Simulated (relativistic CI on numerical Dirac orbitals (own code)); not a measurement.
**Calculated levels, Fm90+**

These numbers are calculated, not measured: Dirac-Coulomb-Breit CI, orbitals from a KLI potential per configuration, model QED (radiative potential, 1s self-energy scaled to tabulated hydrogen-like ionisation energies), unscaled Slater integrals (own radial code, finite nucleus).

CI space (outside the closed core 1s2): 2s²2p⁶, 2s²2p⁵3s, 2s²2p⁵3p, 2s²2p⁵3d, 2s2p⁶3s, 2s2p⁶3p, 2s²2p⁵4s, 2s2p⁶3d, 2s²2p⁵4p, 2s²2p⁵4d, 2s²2p⁵4f, 2s²2p⁴3s², 2s²2p⁴3s3p, 2s²2p⁵5s, 2s²2p⁴3s3d, 2s²2p⁵5p, 2s²2p⁴3p², 2s²2p⁵5d, 2s²2p⁵5f, 2s²2p⁵5g, 2s²2p⁴3p3d, 2s2p⁶4s, 2s2p⁵3s², 2s²2p⁴3d², 2s2p⁶4p, 2s2p⁶4d, 2s2p⁶4f, 2s2p⁵3s3p, 2s2p⁵3s3d, 2s2p⁵3p², 2s2p⁵3p3d, 2s2p⁶5s, 2s2p⁶5p, 2s2p⁶5d, 2s2p⁶5f, 2s2p⁶5g. Levels of other configurations are missing.

```csv
No.,Configuration,Term,J,E (Ry),%,Next component (%)
1,2s²2p⁶,¹S,0,0.00,100,
2,2s²2p⁵3s,³P°,2,1104.51,100,
3,2s²2p⁵3s,¹P°,1,1105.52,67,33 ³P°
4,2s²2p⁵3p,³D,2,1122.69,50,33 ¹D
5,2s²2p⁵3p,³P,1,1122.74,50,30 ³S
6,2s²2p⁵3p,³D,3,1245.85,100,
7,2s²2p⁵3p,¹P,1,1245.98,56,37 ³S
8,2s²2p⁵3p,³P,2,1247.41,67,33 ¹D
9,2s²2p⁵3p,¹S,0,1253.99,65,35 ³P
10,2s²2p⁵3d,³P°,0,1263.16,100,
11,2s²2p⁵3d,³F°,3,1263.75,53,40 ¹F°
12,2s²2p⁵3d,³P°,1,1264.11,59,37 ³D°
13,2s²2p⁵3d,³D°,2,1264.93,54,19 ¹D°
14,2s²2p⁵3d,³F°,4,1288.78,100,
15,2s²2p⁵3d,¹D°,2,1289.71,47,42 ³P°
16,2s²2p⁵3d,³D°,3,1290.74,71,27 ¹F°
17,2s²2p⁵3d,¹P°,1,1293.57,62,25 ³P°
18,2s²2p⁵3s,³P°,0,1542.49,100,
19,2s²2p⁵3s,³P°,1,1542.69,67,33 ¹P°
20,2s²2p⁵3p,³D,1,1559.59,74,22 ¹P
21,2s²2p⁵3p,³P,0,1566.08,65,35 ¹S
22,2s2p⁶3s,³S,1,1601.06,100,
23,2s2p⁶3s,¹S,0,1605.72,100,
24,2s2p⁶3p,³P°,1,1619.25,65,32 ¹P°
25,2s2p⁶3p,³P°,0,1619.64,100,
26,2s²2p⁵4s,³P°,2,1624.17,100,
27,2s²2p⁵4s,¹P°,1,1624.63,65,33 ³P°
28,2s²2p⁵4p,³D,2,1631.52,50,33 ¹D
29,2s²2p⁵4p,³P,1,1631.57,50,30 ³S
30,2s²2p⁵4p,³D,3,1682.00,100,
31,2s²2p⁵4p,¹P,1,1682.01,54,35 ³S
32,2s²2p⁵4p,³P,2,1682.59,67,33 ¹D
33,2s²2p⁵3p,³D,2,1684.30,50,33 ¹D
34,2s²2p⁵3p,³P,1,1684.52,49,29 ³S
35,2s²2p⁵4p,¹S,0,1684.85,66,34 ³P
36,2s²2p⁵4d,³P°,0,1688.58,100,
37,2s²2p⁵4d,³F°,3,1688.77,53,40 ¹F°
38,2s²2p⁵4d,³P°,1,1688.91,58,38 ³D°
39,2s²2p⁵4d,³D°,2,1689.20,54,19 ¹D°
40,2s²2p⁵4d,³F°,4,1699.60,100,
41,2s²2p⁵4d,¹D°,2,1699.93,47,41 ³P°
42,2s²2p⁵4d,³D°,3,1700.33,71,27 ¹F°
43,2s²2p⁵4d,¹P°,1,1700.69,52,21 ³P°
44,2s²2p⁵3d,³F°,2,1702.06,74,20 ¹D°
45,2s²2p⁵4f,³D,1,1703.02,100,
```

Energies count from the lowest computed level; ° marks odd parity.

The mean weight of the leading LS term, summed over parents, in these 45 levels is 72 %, and that of the leading jj configuration (from the same eigenvectors) 99 %, so jj coupling describes them better and the LS labels are nominal.

At this charge energies of transitions that change n are usually good to better than 1 %, and those within a shell (Δn = 0) to a few per cent.

LS names give the leading component of a level, which can be under half, so a name can repeat, a term be missing and a line seem to break the LS rules.

Timing: the calculation behind this needed 2.3 s of wall time on one thread (processor not recorded).
